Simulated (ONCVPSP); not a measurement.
Bk (Z = 97), ONCV: configuration errors across variants

* Element: Bk (Z = 97)
* Generator: ONCVPSP 4.0.1
* Type: optimised norm-conserving Vanderbilt (ONCV)
* Functional: PBE
* Relativity: fully relativistic
* Frozen core: [Xe] 4f14 5d10
* Valence charge: 19
* Reference configuration: 5f9 6s2 6p6 (charge +2)
* Partial waves: 6s: rc 1.40 bohr, ncon 5, nbas 8, qcut 3.9 1/bohr, 2 projectors, debl 0.8 Ha; 6p: rc 2.20 bohr, ncon 4, nbas 8, qcut 6.7 1/bohr, 2 projectors, debl 0.8 Ha; d scattering state at 0.14 Ha: rc 2.15 bohr, ncon 4, nbas 7, qcut 4.8 1/bohr, 3 projectors, debl 0.7 Ha; 5f: rc 1.00 bohr, ncon 3, nbas 7, qcut 11.1 1/bohr, 2 projectors, debl 2.3 Ha
* Local potential: polynomial inside 0.70 bohr (lpopt 5, dvloc0 -1 Ha)
* Core correction: polynomial model core, fcfact 0.55

Open shells are filled in proportion to 2j + 1.

In the s channel the program set the typed energies aside and used -2.508, 0.250 Ha. In the p channel the program set the typed energies aside and used -1.285, 0.250 Ha (j = l + 1/2; the other j can differ). In the d channel the program set the typed energies aside and used 0.050, 0.750, 1.450 Ha (j = l + 1/2; the other j can differ).

All-electron excitation energies from the reference (eV): (1) 5f9 6s2 6p6 7s2 -18.739; (2) 5f9 6s2 6p6 7s1 -12.191; (3) 5f8 6s2 6p6 24.315; (4) 5f9 6s2 6p6 7p1 -8.093.

A true bound ghost makes a file unfit for plane-wave use even where its test errors are small: the radial tests pick states by their node count and pass the ghost by.

Errors AE − PS in meV (a dash: test not solved or not reliable):

```tsv
change	(1)	(2)	(3)	(4)	bound ghosts	GHOST(+) flags above zero
base	-0.6	+0.4	-23	+0.1	s, p3/2, d5/2, p1/2, d3/2	s, p3/2, d5/2, d3/2, f5/2
core correction polynomial model core, fcfact 0.18	-0.5	+0.4	-22	+0.1	s, p3/2, d5/2, p1/2, d3/2	s, p3/2, d5/2, d3/2, f5/2
core correction polynomial model core, fcfact 0.32	-0.5	+0.4	-23	+0.1	s, p3/2, d5/2, p1/2, d3/2	s, p3/2, d5/2, d3/2, f5/2
core correction polynomial model core, fcfact 0.54	-0.6	+0.4	-23	+0.1	s, p3/2, d5/2, p1/2, d3/2	s, p3/2, d5/2, d3/2, f5/2
core correction polynomial model core, fcfact 0.7	-0.6	+0.4	-24	+0.1	s, p3/2, d5/2, p1/2, d3/2	s, p3/2, d5/2, d3/2, f5/2
core correction polynomial model core, fcfact 1.02	-0.6	+0.3	-24	+0.1	s, p3/2, d5/2, p1/2, d3/2	s, p3/2, d5/2, d3/2, f5/2
core correction polynomial model core, fcfact 1.14	-0.6	+0.3	-24	+0.1	s, p3/2, d5/2, p1/2, d3/2	s, p3/2, d5/2, d3/2, f5/2
```

Q: Give the same row for: core correction polynomial model core, fcfact 0.86.

A: -0.6, +0.3, -24, +0.1; bound ghosts: s, p3/2, d5/2, p1/2, d3/2; GHOST(+) flags above zero: s, p3/2, d5/2, d3/2, f5/2.

Timing: 8 timed runs behind this took 31 to 37 s of wall time each (median 33 s), on one thread (processor not recorded).
